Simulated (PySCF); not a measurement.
From computed data to an observable: oscillator strength and radiative lifetime

In(Cl)2(OH)(OH2) (Cl₂H₃InO₂), SMILES O.[OH][In]([Cl])[Cl] (of its parts, which are bonded in the computed structure), neutral, multiplicity 1.

Geometry: B3LYP-D3(BJ)/def2-SVP. The structure was generated by enumeration; whether it is a known compound was not checked. The def2 effective core potentials stand for the cores of In; spin–orbit coupling is left out. One conformer was computed; it need not be the lowest.

PySCF with TDDFT-LC-ωPBE/def2-SVPD puts the first singlet state with f over 0.02 at 6.27 eV (vertical), with the transition dipole (0.432, 0.434, 0.171) in atomic units.

**Question.** Find the oscillator strength, the wavelength and the radiative lifetime that this transition would have in vacuum if emission retraced absorption.

**Answer.** 
|μ|² = 0.4042 au, so |μ| = 1.62 D. ΔE = 6.27/27.211 = 0.2304 hartree. f = (2/3) ΔE |μ|² = 0.062 (the program prints 0.062).
λ = 1239.84/6.27 = 198 nm; ν = 50571 cm⁻¹.
Einstein's coefficient A = 0.6670 ν² f s⁻¹ (ν in cm⁻¹) = 1.1e8 s⁻¹, so τ = 1/A = 9.4 ns. This state is S3; the lower singlets have f = 0.005, 0.007. The figure is the radiative limit of this one transition; relaxation, internal conversion, crossing to triplets and a medium change what is measured.
